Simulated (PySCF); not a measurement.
Isomers of C6H10O3, mass 130.063 u with the commonest isotopes. Computed with PBE0/pcSseg-1 in PySCF (dipole) on a GFN2-xTB geometry, gas phase. One conformer each, none proved a minimum here; rigid rotors.

Problem. Order these by radius of gyration √(Σ m r²/M), smallest first.
A. `[CH2:1]=[C:2]([CH3:3])[CH2:4][O:5][C:6](=[O:7])[O:8][CH3:9]` with C1–C2–C4–O5 121°, C2–C4–O5–C6 -179°, C4–O5–C6–O7 -1°, O5–C6–O8–C9 -179°
B. `[CH2:1]=[C:2]([O:3][CH2:4][CH3:5])[O:6][C:7]([CH3:8])=[O:9]` with C1–C2–O3–C4 -9°, C2–O3–C4–C5 -172°, C1–C2–O6–C7 124°, C2–O6–C7–C8 176°
C. `[CH3:1][O:2][C@@H:3]([CH3:4])[CH2:5][C:6](=[O:7])[CH:8]=[O:9]` with C1–O2–C3–C4 74°, O2–C3–C5–C6 163°, C3–C5–C6–O7 4°, C5–C6–C8–O9 3°

Solution. B (2.235 Å), C (2.391 Å), A (2.432 Å).

Problem. Order these by rotational constant B, largest first.
A. `[CH2:1]=[C:2]([CH3:3])[CH2:4][O:5][C:6](=[O:7])[O:8][CH3:9]` with C1–C2–C4–O5 121°, C2–C4–O5–C6 -179°, C4–O5–C6–O7 -1°, O5–C6–O8–C9 -179°
B. `[CH3:1][O:2][C@@H:3]([CH3:4])[CH2:5][C:6](=[O:7])[CH:8]=[O:9]` with C1–O2–C3–C4 74°, O2–C3–C5–C6 163°, C3–C5–C6–O7 4°, C5–C6–C8–O9 3°
C. `[CH2:1]=[C:2]([O:3][CH2:4][CH3:5])[O:6][C:7]([CH3:8])=[O:9]` with C1–C2–O3–C4 -9°, C2–O3–C4–C5 -172°, C1–C2–O6–C7 124°, C2–O6–C7–C8 176°

Solution. C (1008 MHz), B (816.0 MHz), A (736.0 MHz).

Problem. Order these by rotational constant C, smallest first.
A. `[CH3:1][O:2][C@@H:3]([CH3:4])[CH2:5][C:6](=[O:7])[CH:8]=[O:9]` with C1–O2–C3–C4 74°, O2–C3–C5–C6 163°, C3–C5–C6–O7 4°, C5–C6–C8–O9 3°
B. `[CH2:1]=[C:2]([O:3][CH2:4][CH3:5])[O:6][C:7]([CH3:8])=[O:9]` with C1–C2–O3–C4 -9°, C2–O3–C4–C5 -172°, C1–C2–O6–C7 124°, C2–O6–C7–C8 176°
C. `[CH2:1]=[C:2]([CH3:3])[CH2:4][O:5][C:6](=[O:7])[O:8][CH3:9]` with C1–C2–C4–O5 121°, C2–C4–O5–C6 -179°, C4–O5–C6–O7 -1°, O5–C6–O8–C9 -179°

Solution. C (685.9 MHz), A (712.9 MHz), B (818.6 MHz).

| SMILES | point group | Ia (u·Å²) | Ib (u·Å²) | Ic (u·Å²) | κ | μa (D) | μb (D) | μc (D) |
| --- | --- | --- | --- | --- | --- | --- | --- | --- |
| CO[C@@H](C)CC(=O)C=O | C1 | 159.13 | 619.30 | 708.93 | -0.92 | 1.25 | 0.75 | 0.19 |
| C=C(OCC)OC(C)=O | C1 | 180.55 | 501.38 | 617.36 | -0.81 | 0.60 | 0.80 | 0.85 |
| C=C(C)COC(=O)OC | C1 | 114.71 | 686.61 | 736.77 | -0.97 | 0.05 | 0.63 | 0.06 |

Time and hardware: 3 timed runs behind this (PBE0/pcSseg-1 NMR shielding; inputs of 19 atoms) took 33 to 79 s of wall time each, on one thread of Arm Neoverse N1 or Arm Neoverse V2 (where recorded). Some hosts were shared, so the times are rough.
